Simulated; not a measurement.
CH₇GaSi, SMILES `[SiH3][CH2][GaH2]`. Total charge 0; spin multiplicity 1.

Cartesian coordinates in Å:
```
Si 1.300 -0.609 0.112
C -0.566 -0.550 0.150
Ga -1.283 1.235 -0.265
H 1.827 -1.966 0.426
H 1.872 0.346 1.101
H 1.806 -0.221 -1.234
H -0.896 -0.850 1.149
H -0.945 -1.273 -0.578
H -1.600 1.618 -1.755
H -1.515 2.269 0.894
```

**Question.** List the harmonic frequencies (cm⁻¹, unscaled) at PBE0-D4/def2-TZVP. (Best estimate.)

**Answer.** The calculation gave: 79, 107, 124, 417, 492, 503, 563, 694, 730, 770, 771, 938, 949, 955, 990, 990, 1385, 1965, 1965, 2210, 2210, 2210, 3059, 3125.

**Question.** Is this a minimum?

**Answer.** Yes, all 24 modes are real.

**Question.** Give the ideal-gas thermochemistry at 298.15 K and 1 bar (rigid rotor, harmonic oscillator; point group Cs, symmetry number 1).

**Answer.** Zero-point energy 168.7 kJ/mol; H(298) − E = 188.4 kJ/mol; entropy 337.9 J/(mol·K), of which translation 168.2, rotation 108.4, vibration 61.3; G(298) − E = 87.6 kJ/mol. Modes under 100 cm⁻¹ are hindered rotations or soft bends, so the harmonic entropy is rough.

**Question.** And at 400, 500, 600, 800 and 1000 K?

**Answer.** 
```
T (K)  H − E (kJ/mol)  S (J/mol/K)  G − E (kJ/mol)
  400           199.8        370.6            51.5
  500           212.8        399.7            13.0
  600           227.3        426.1           -28.3
  800           259.8        472.6          -118.3
 1000           295.6        512.6          -216.9
```

**Question.** Rotational constants (cm⁻¹)?

**Answer.** 0.6047, 0.06821, 0.06521.

Wall-clock times of runs on this molecule (10 atoms): PBE0-D4/def2-TZVP relaxation, 70 s; PBE0-D4/def2-TZVP vibrational analysis, 3.2 min. They ran on 2 threads of Arm Neoverse V1. The hosts were shared with other jobs. The program was a development build.
